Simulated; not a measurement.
Reactions of CH₆OSi₂, SMILES `O=C[SiH2][SiH3]`.

Computed with an electronic-structure code on PBE0-D4/def2-TZVP structures; ΔE is electronic, products minus reactants. CBS: MP2 limit from def2 TZ/QZ plus the TZ coupled-cluster correction, frozen cores. This one scheme is used for every species. Elements past krypton have def2 core potentials. For Br, Ge, In outer-core shells are correlated without core-valence functions, which leaves a few kJ/mol of doubt a bond. Scalar relativity is left out up to krypton. One conformer a species, not always the lowest.

```csv
reaction,MP2/CBS(def2) (eV),CCSD/CBS(def2) (eV)
`O=C[SiH2][SiH3]` + `NCS` → `O=C[SiH2]CS` + `N[SiH3]`,-1.38,-1.25
`O=C[SiH2][SiH3]` + `[SiH3]O[SiH2]Br` → `[SiH3]O[SiH2][SiH3]` + `O=C[SiH2]Br`,0.23,0.22
`O=C[SiH2][SiH3]` + `CBO` → `CBO[SiH2][SiH3]` + `C=O`,-0.98,-0.97
`O=C[SiH2][SiH3]` + `CC(F)[SiH3]` → `O=C[SiH2][SiH2][SiH3]` + `CCF`,-0.36,-0.38
`O=C[SiH2][SiH3]` + `C=C([SiH3])CC` → `C=C([SiH3])[SiH2][SiH3]` + `CCC=O`,-0.54,-0.51
`O=C[SiH2][SiH3]` + `C=C[SiH](Cl)Cl` → `O=C[SiH]([SiH3])Cl` + `C=C[SiH2]Cl`,0.07,0.06
`O=C[SiH2][SiH3]` + `OBO` → `OBO[SiH2][SiH3]` + `C=O`,-1.06,-1.06
`O=C[SiH2][SiH3]` + `[GeH3][SiH2][GeH2][GeH3]` → `[SiH3][SiH2][GeH2][GeH2][SiH2][GeH3]` + `C=O`,-0.61,-0.55
`O=C[SiH2][SiH3]` + `C[CH2][InH2]` → `O=C[SiH2][CH2][InH2]` + `C[SiH3]`,-0.84,-0.76
`O=C[SiH2][SiH3]` + `CO[SiH2][AlH2]` → `O=C[SiH2][SiH2][AlH2]` + `CO[SiH3]`,-0.26,-0.22
```

Give the CCSD(T)/CBS values in the same order. (An estimate is asked.)

Computed: -1.24, 0.23, -0.94, -0.39, -0.51, 0.07, -1.03, -0.57, -0.75, -0.23 eV.

Largest T1 diagnostic: 0.016, for `O=C[SiH2][SiH2][AlH2]`.

Wall-clock times of runs on species here (4 to 20 atoms): PBE0-D4/def2-TZVP relaxation (29 runs), 2.9 s to 3.9 min each on 2 to 6 threads, plus one NVIDIA H100 GPU for 5 of the runs; PBE0-D4/def2-TZVP vibrational analysis (21 runs), 4 s to 5.2 min each on 2 to 4 threads, plus one NVIDIA H100 GPU for 2 of the runs. They ran on various AMD EPYC, Arm Neoverse and Intel Xeon processors (where recorded). Some hosts and some GPUs were shared, and the program was a development build.
